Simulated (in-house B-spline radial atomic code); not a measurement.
Successive ionisation energies of flerovium; each step leads to the configuration of the next row (after the last: [Kr] 4d10 4f14 5s2 5p1/2(2) 5p3/2(1)). Dirac energy differences include first-order Breit, QED and recoil terms. NIST's values go from ground level to ground level; the uncertainty of those that are theory runs from under 0.1 % in few-electron ions to several per cent in heavy many-electron ones. Computed with an all-electron radial atomic-structure program (B-spline basis): Dirac-Hartree-Fock, jj configuration that fills j = l - 1/2 first, finite nuclei.

For ions that NIST doesn't list, the configuration is carried over from the isoelectronic series.

A number in brackets counts the electrons of a j subshell.

| ion | configuration | ionisation energy (eV) | highest orbital | largest mean radius (bohr) |
| --- | --- | --- | --- | --- |
| Fl41+ | [Xe] 4f14 5d3/2(4) 5d5/2(1) | 1524.4 | 5d5/2 | 0.51348 |
| Fl42+ | [Xe] 4f14 5d3/2(4) | 1616.3 | 5d3/2 | 0.49465 |
| Fl43+ | [Xe] 4f14 5d3/2(3) | 1662.4 | 5d3/2 | 0.49163 |
| Fl44+ | [Xe] 4f14 5d3/2(2) | 1708.9 | 5d3/2 | 0.48897 |
| Fl45+ | [Xe] 4f14 5d3/2(1) | ? | ? | ? |
| Fl46+ | [Xe] 4f14 | 1978.2 | 5p3/2 | 0.47758 |
| Fl47+ | [Kr] 4d10 4f14 5s2 5p1/2(2) 5p3/2(3) | ? | ? | ? |
| Fl48+ | [Kr] 4d10 4f14 5s2 5p1/2(2) 5p3/2(2) | 2074.7 | 5p3/2 | 0.47319 |

Fill in the row of Fl45+.

ionisation energy (eV): 1755.8; highest orbital: 5d3/2; largest mean radius (bohr): 0.48635.

Fill in the row of Fl47+.

ionisation energy (eV): 2026.3; highest orbital: 5p3/2; largest mean radius (bohr): 0.47523.

Timing: 9 timed runs behind this needed 0.64 to 1.6 s of wall time each (median 0.89 s), on one thread (processor not recorded).
